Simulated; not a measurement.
Input (PBE0/def2-QZVPP): A basis named .json is the Basis Set Exchange file of that set.

Input:
```yaml
crystal:
  periodic: [false, false, false]
  atoms:
    - {symbol: C, position_ang: [2.59631236, 0.62596370, -0.25360935]}
    - {symbol: C, position_ang: [1.31592218, -0.04889363, 0.23481991]}
    - {symbol: C, position_ang: [0.03883974, 0.55295131, -0.34619327]}
    - {symbol: C, position_ang: [-1.20696771, -0.28533131, 0.02168604]}
    - {symbol: O, position_ang: [-1.15577481, -1.50751758, -0.31884685]}
    - {symbol: C, position_ang: [-2.22641624, 0.37580949, 0.67528986]}
    - {symbol: H, position_ang: [2.60869363, 1.69073342, 0.00238013]}
    - {symbol: H, position_ang: [2.68265443, 0.55416888, -1.34244021]}
    - {symbol: H, position_ang: [3.49294779, 0.17067522, 0.18131672]}
    - {symbol: H, position_ang: [1.31941784, -1.11028341, -0.02393423]}
    - {symbol: H, position_ang: [1.26565152, 0.00573415, 1.32848146]}
    - {symbol: H, position_ang: [0.12396770, 0.55548372, -1.44166776]}
    - {symbol: H, position_ang: [-0.07067303, 1.59374512, -0.02062665]}
    - {symbol: H, position_ang: [-2.15324412, 1.43019421, 0.91384166]}
    - {symbol: H, position_ang: [-3.12935932, -0.15330794, 0.96146451]}
basis:
  gaussian:
    orbitals: def2-QZVPP.json
hamiltonian:
  xc: {name: PBE0}
total_charge: -1
```

End of the output:

```
integrals: 1.02 GiB planned
1607 factors; their error is unknown
0.80 GiB of the device are held for the grids
4.42 GiB of device memory are held for the factors and their scratch space
mean field: 6.80 GiB planned
mean field evaluation 1: about -7364.5604 eV, gradient 6.3e1 eV
mean field evaluation 2: about -7358.3173 eV, gradient 7.8e1 eV
mean field evaluation 4: about -7373.5761 eV, gradient 7.5e0 eV
mean field evaluation 8: about -7373.6845 eV, gradient 4.5e-1 eV
mean field evaluation 16: about -7373.6848 eV, gradient 1.1e-4 eV
mean field -7373.68478730 eV, -270.9779178702 hartree, gradient 2.1e-5 eV, S^2 0.000000; 0 other end points of the search recorded, 0 dependent functions left out
reference -7373.68482940 eV, -270.9779194175 hartree; 24, 24 occupied and 588, 588 virtual orbitals, 1607 factors
Total energy: -7373.68482940 eV, -270.9779194175 hartree
```
